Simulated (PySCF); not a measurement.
Ionisation energy of Cf⁸⁴⁺ by level of theory

Cf⁸⁴⁺ [Ne] 3s2 3p2 (3P) → Cf⁸⁵⁺ [Ne] 3s2 3p1 (2P), as a difference of total energies. Calculation: PySCF 2.14, in an even-tempered Gaussian basis (16 s from 32 bohr⁻², ratio 2.5; 13 p from 41 bohr⁻², ratio 2.5; 4 d from 150 bohr⁻², ratio 2.7; 4 f from 230 bohr⁻², ratio 2.7); scalar relativity by spin-free X2C-1e. Correlated levels: outer shells: 1s2 frozen; virtual orbitals above 40 to 60 times the deepest correlated orbital energy dropped. The calculations carry no spin-orbit coupling.

| method | ionisation energy (eV) |
| --- | --- |
| UHF | 12446.2 |
| LDA | 12445.9 |
| PBE | 12448.4 |
| PBE0 | 12448.2 |
| r2SCAN | 12449.6 |
| BP86 | 12449.5 |
| MN15 | 12463.5 |
| MP2 (outer shells) | 12447.2 |
| SCS-MP2 (outer shells) | 12447.0 |

Spin-orbit coupling is strong in these open shells (close to jj coupling). The scalar numbers leave it out and a first-order estimate fails, so it can dominate the gap to the real levels.

Breit and QED terms and the two-electron picture change are absent.

For comparison: 13450 ± 200 eV (theoretical estimate listed by NIST; NIST Atomic Spectra Database, ionization energies).
